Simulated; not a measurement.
The americium ion Am10+, 85 electrons, occupied as [Hg] 6p5 (not the ground configuration).

All-electron calculation, scalar-relativistic Kohn-Sham, PBE, spin-polarised, spherical densities, finite nucleus; open shells are filled with parallel spins first (spin-orbit coupling, left out, can overturn this in heavy ions); Fermi nuclear charge, rms radius 5.9048 fm. Program: a radial shooting solver on a logarithmic mesh with Libxc functionals.

Energy parts (hartree):
total: -30341.4847
kinetic: 36134.1207
electron-nucleus: -76689.5124
Hartree: 10707.2789
exchange-correlation: -493.3719

Orbitals (lengths in bohr, moments of r in powers of bohr):
orbital,occ.,eigenvalue (hartree),<1/r>,<r>,<r^2>
1s up,1,-4614.591,130.0,0.01301,0.0002390
1s down,1,-4614.588,130.0,0.01301,0.0002390
2s up,1,-878.7539,30.66,0.05460,0.003554
2s down,1,-878.7525,30.66,0.05460,0.003554
2p up,3,-723.2730,25.17,0.05132,0.003232
2p down,3,-723.2709,25.17,0.05132,0.003232
3s up,1,-228.9501,11.27,0.1409,0.02276
3s down,1,-228.9484,11.27,0.1409,0.02276
3p up,3,-186.0989,9.738,0.1459,0.02471
3p down,3,-186.0970,9.738,0.1459,0.02471
3d up,5,-150.6142,8.999,0.1329,0.02063
3d down,5,-150.6125,8.999,0.1329,0.02063
4s up,1,-64.07292,4.935,0.3039,0.1042
4s down,1,-64.07028,4.935,0.3039,0.1042
4p up,3,-50.07418,4.308,0.3286,0.1225
4p down,3,-50.07143,4.308,0.3286,0.1225
4d up,5,-36.58394,3.892,0.3402,0.1330
4d down,5,-36.58094,3.892,0.3402,0.1330
4f up,7,-22.53675,3.555,0.3330,0.1293
4f down,7,-22.53369,3.555,0.3330,0.1293
5s up,1,-19.14123,2.267,0.6218,0.4316
5s down,1,-19.13486,2.267,0.6218,0.4315
5p up,3,-14.67275,1.961,0.6965,0.5432
5p down,3,-14.66658,1.961,0.6963,0.5429
5d up,5,-10.07692,1.669,0.7949,0.7134
5d down,5,-10.06813,1.671,0.7940,0.7116
6s up,1,-7.13922,1.085,1.237,1.694
6s down,1,-7.10239,1.088,1.235,1.690
6p up,3,-5.74983,0.9342,1.412,2.211
6p down,2,-5.70850,0.9345,1.413,2.214
5f up,0,-5.67743,1.287,0.9977,1.142
5f down,0,-5.65804,1.291,0.9942,1.134
6d up,0,-4.26272,0.7777,1.683,3.150
6d down,0,-4.22606,0.7741,1.688,3.171
7s up,0,-3.63640,0.6046,2.201,5.355
7s down,0,-3.61804,0.6025,2.207,5.378

The highest occupied level is 6p down at -155.34 eV. The spin density at the nucleus is -17.52 e/bohr^3 (1s -3.14, 2s 1.06, 3s 1.14, 4s 0.64, 5s 1.84, 6s -19.06). Spin moment in Bohr magnetons: 1. The density falls to 0.001 e/bohr^3 at r = 2.76 bohr. Summed over all electrons, <r^2> = 30.20 bohr^2, which gives a Langevin (diamagnetic) susceptibility term of -23.9 x 10^-6 cm^3/mol. The electron density at the nucleus is 8.754e+06 e/bohr^3 (large components only).

The calculation behind this took 0.17 s of wall time on one thread (processor not recorded).
